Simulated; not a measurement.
A geometry optimisation was started from the structure below. Ge2H10Si2 (intended: SMILES [SiH3][SiH]([GeH3])[GeH3]), torsions set: H5-Si1-Si2-Ge3 = 180 deg, Ge4-Si2-Ge3-H9 = -120 deg, Ge3-Si2-Ge4-H12 = 60 deg.

```xyz
14

Si    -0.4970     1.3723    -1.5491
Si    -0.5405    -0.3603    -0.1439
Ge     1.3811    -1.6141    -0.4234
Ge    -0.6290     0.4248     2.0284
H     -1.7181     2.1723    -1.3740
H     -0.4288     0.8725    -2.9301
H      0.6844     2.2002    -1.2653
H     -1.7205    -1.1930    -0.4188
H      2.2536    -0.9749    -1.5335
H      2.1707    -1.6374     0.9100
H      0.9962    -3.0606    -0.8257
H      0.6142     1.3076     2.3062
H     -0.6494    -0.7765     3.0075
H     -1.9170     1.2671     2.2117
```
Charge 0, spin multiplicity 1.

Question: Does this structure survive relaxation with B3LYP (VWN5)/def2-TZVP, restricted as run, and what comes out?

Answer: After 8 energy evaluations the energy has fallen by 5.37 kcal/mol and the intended bonds are there. The end point (C1): first-order saddle, 74i cm⁻¹. The set torsions now read 178, -122, 62°. The lowest imaginary mode moves mainly H11, H9, H10.
Pushed off the saddle, the structure relaxes by a further 0.63 kcal/mol and now the bonds are those of the previous point (now against before: another conformation, H–Ge–Si–Si torsions 58/62/179° against 2/58/62/119/121/179°). The end point (Cs): minimum. The set torsions now read 178, -62, 62°.

Final geometry:
```xyz
14

Si    -0.6542     1.3305    -1.7120
Si    -0.5165    -0.3601    -0.0831
Ge     1.4439    -1.7111    -0.4010
Ge    -0.5489     0.5688     2.1317
H     -1.8891     2.1332    -1.5275
H     -0.6696     0.7422    -3.0747
H      0.5176     2.2347    -1.6015
H     -1.7058    -1.2458    -0.2202
H      2.7186    -0.8553    -0.2661
H      1.5093    -2.8374     0.6492
H      1.4458    -2.3560    -1.8012
H      0.6631     1.4965     2.3457
H     -0.4932    -0.5457     3.1949
H     -1.8304     1.3935     2.3633
```

Bonds are judged by distance (1.2 times the sum of covalent radii, 1.32 for bridging hydrogen, 1.5 where pieces are held stiffly; atoms across a flat four-ring of two O, N, S or halogen bridges, and doubly bridged s-block atoms, are not joined).

The first relaxation and Hessian took roughly 26 core-minutes.
